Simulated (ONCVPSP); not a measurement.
Pseudopotential generation for berkelium: ONCV, PBE, scalar-relativistic.

- Element: berkelium (Bk)
- Generator: ONCVPSP 4.0.1
- Type: optimised norm-conserving Vanderbilt (ONCV)
- Functional: PBE
- Relativity: scalar-relativistic
- Frozen core: [Xe] 4f14 5d10
- Valence charge: 19
- Reference configuration: 5f8 6s2 6p6 6d1 7s2
- Partial waves: 6s+7s: rc 1.85 bohr, ncon 4, nbas 7, qcut 4.9 1/bohr, 2 projectors; 6p: rc 2.20 bohr, ncon 5, nbas 10, qcut 7.4 1/bohr, 3 projectors, debl 2.3 Ha; 6d: rc 4.00 bohr, ncon 4, nbas 9, qcut 4.7 1/bohr, 3 projectors, debl 3.4 Ha; 5f: rc 1.50 bohr, ncon 4, nbas 8, qcut 12.2 1/bohr, 2 projectors, debl 2.5 Ha
- Local potential: polynomial inside 1.05 bohr (lpopt 5, dvloc0 6 Ha)
- Core correction: Teter function, fcfact 3.75, rcfact 1.05

* Cutoffs needed: 55 Ha and 62 Ha (the cutoffs (Ha) at which the residual kinetic energy of the hardest occupied pseudo-wave falls to 1 and 0.1 mHa per electron)
* Ghost test: ghosts flagged at negative energy: s at -154.1 eV; GHOST(+) flagged for p at 113.9 eV, d at 206.1 eV; a true bound ghost makes a file unfit for plane-wave use
* Configuration tests: 1 of 4 tests not solved or not reliable
* rms error of d²Exc/dni dnj: 3.86 mHa without and 2.56 mHa with the model core

The ONCVPSP run behind this took 6.9 s (wall time) on one thread (processor not recorded).
